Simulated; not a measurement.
Abridged output of a molecular run:

```
Functional definition: HF
  name "HF"
  cite "Fock, Z. Phys. 61, 126 (1930) doi:10.1007/BF01340294"
  parent pbe
  exchange = exact_x
  correlation = 0
1612 factors; integrals over basis functions are off by at most 1.1e-3 eV
mean field evaluation 1: about -109512.0162 eV, gradient 4.3e1 eV
mean field evaluation 2: about -109512.1673 eV, gradient 4.3e1 eV
mean field evaluation 4: about -109516.4362 eV, gradient 4.1e0 eV
mean field evaluation 8: about -109516.5065 eV, gradient 3.4e-1 eV
mean field evaluation 16: about -109516.5075 eV, gradient 7.1e-7 eV
mean field -109516.50751144 eV, -4024.6574180903 hartree, gradient 7.1e-7 eV, S^2 0.000000; 0 other end points of the search recorded, 0 dependent functions left out
21 core orbitals not correlated: weight in the atoms' cores, before any rotation towards them, 1.000 or more for the frozen orbitals, at most 0.000 for the correlated occupied ones
reference -109516.50751144 eV, -4024.6574180903 hartree; 23, 23 occupied and 215, 215 virtual orbitals, 1612 factors
second order -27.97475440 eV of doubles, -0.00000000 eV of singles
cycle   1  -27.29633740 eV  change    6.8e-1 eV  update   1.4e-1
cycle   2  -28.23738588 eV  change   -9.4e-1 eV  update   4.5e-2
cycle   3  -28.41044598 eV  change   -1.7e-1 eV  update   2.3e-2
cycle   4  -28.39311593 eV  change    1.7e-2 eV  update   5.9e-3
cycle   5  -28.38994974 eV  change    3.2e-3 eV  update   3.0e-3
cycle   6  -28.39197796 eV  change   -2.0e-3 eV  update   9.1e-4
cycle   7  -28.39202195 eV  change   -4.4e-5 eV  update   4.2e-4
cycle   8  -28.39188539 eV  change    1.4e-4 eV  update   1.4e-4
cycle   9  -28.39191479 eV  change   -2.9e-5 eV  update   5.7e-5
perturbative correction -1.17259655 eV, -0.0430921283 hartree
Total energy: -109546.07202277 eV, -4025.7438938422 hartree
```

Its atoms:

Cartesian coordinates in Å:
```
C 0.331 0.520 1.307
C 0.027 0.076 0.076
Ga -0.012 1.388 -1.377
Ga -0.331 -1.828 -0.076
F -0.187 -2.658 1.481
H 0.550 1.570 1.509
H 0.377 -0.137 2.176
H -0.358 0.962 -2.847
H 0.316 2.878 -0.997
H -0.712 -2.772 -1.253
```

(1) Which basis set was used?
A. cc-pV(D+d)Z
B. def2-TZVPP
C. def2-QZVPP
D. def2-TZVPPD

(2) Write the keys of the input that set method, charge and spin (a neutral closed shell needs none for the last two).

Answers

(1) B. It gives 259 functions.

(2) 
```yaml
correlation: {method: ccsd_t}
```

Wall-clock time of a run on this molecule (10 atoms): CCSD(T)/def2-TZVPP single point, 6 s. It ran on one NVIDIA H100 GPU, with 2 threads of AMD EPYC 7R13. The host and GPU were shared with other jobs. The program was a development build.
